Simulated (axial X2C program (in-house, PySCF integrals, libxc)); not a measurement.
Potential curves of LvCl, with spin–orbit coupling

Calculated with an axial X2C code built on PySCF integrals. Two-component (2c) means X2C with spin–orbit coupling and atomic mean-field two-electron Coulomb and Gaunt terms. Basis: Lv dyall-cv3z [14s16p11d8f1g], Cl dyall-av3z [9s8p3d2f] (cores contracted in-house); Gaussian nuclei, density fitting, unrestricted open shells. Masses: Lv 293 u (mass number), Cl 34.969 u.

State: Ω = 3/2 (⟨Sz⟩ = 0.55, ⟨Lz⟩ = 0.95 at PBE50). Energies in cm⁻¹ from the fragments at the same level (Lv + Cl). Fits are polynomials in 1 − R0/R over 0.85 to 1.23 times the lowest point R0.

```csv
R (Å),PBE50
2.3062,-15261
2.3603,-17847
2.4076,-19594
2.4688,-21262
2.5502,-22645
2.6316,-23293
2.7130,-23393
2.8080,-23009
2.9029,-22250
3.0250,-20920
3.1742,-19002
3.3913,-16029
```

Occupations by symmetry block were frozen at the best pattern of an incomplete PBE0 search. De is counted from the lowest determinant-based energies of the atoms at the same level, without counterpoise correction. Density functionals use the spin component along the axis (collinear). In 2c an atomic determinant is not the ground J level, so De misses part of the atomic spin–orbit lowering. This holds for PBE50. Without a current term, density functionals place determinants with orbital angular momentum somewhat too high. The determinant is spin-polarised beyond a pure state at some levels (its spin-free form has ⟨S²⟩ too high), which makes Re and μ there less reliable.

Question: Fit the PBE50 curve near its minimum: give the equilibrium distance, the harmonic wavenumber and the well depth.

Answer: At PBE50, 2c: Re = 2.689 Å, ωe ≈ 267 cm⁻¹, De = 2.90 eV to Lv + Cl; Be follows as 0.0746 cm⁻¹.

A run of the calculation behind this (2 atoms in its input) took 19 s on one thread of Intel Xeon at 2.3 GHz. The host was shared, so the time is rough.
